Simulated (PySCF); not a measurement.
Ligand exchange on a metal centre used in film growth or etching (Y Cl-F). Gas-phase values, no solvent. The YF3 geometry used is very slightly pyramidal, and its small dipole comes from that alone: a planar, threefold-symmetric YF3 would have none.

The dipole moment from two functionals at the same geometries (r2SCAN-D4/def2-SVP), both in PySCF: PBE-D3(BJ)/def2-TZVP and TPSSh-D3(BJ)/def2-TZVP. 

```json
[
 {"species": "0 of 3 Cl replaced by F ([Y(Cl)3])", "PBE-D3(BJ)/def2-TZVP (D)": "0.00"},
 {"species": "1 of 3 Cl replaced by F", "PBE-D3(BJ)/def2-TZVP (D)": "0.62"},
 {"species": "2 of 3 Cl replaced by F ([Y(Cl)(F)2])", "PBE-D3(BJ)/def2-TZVP (D)": "0.78"},
 {"species": "3 of 3 Cl replaced by F ([Y(F)3])", "PBE-D3(BJ)/def2-TZVP (D)": "0.19"}
]
```

Q: What does TPSSh-D3(BJ)/def2-TZVP give for each?

A: 
- 0 of 3 Cl replaced by F ([Y(Cl)3]): 0.01
- 1 of 3 Cl replaced by F: 0.66
- 2 of 3 Cl replaced by F ([Y(Cl)(F)2]): 0.82
- 3 of 3 Cl replaced by F ([Y(F)3]): 0.20
Over these rows, drawn at random from the members with no instability flagged (it was tested for open shells, ions and some series alone), PBE minus TPSSh-D3(BJ): mean -0.02 D, from -0.04 D to 0.00 D.
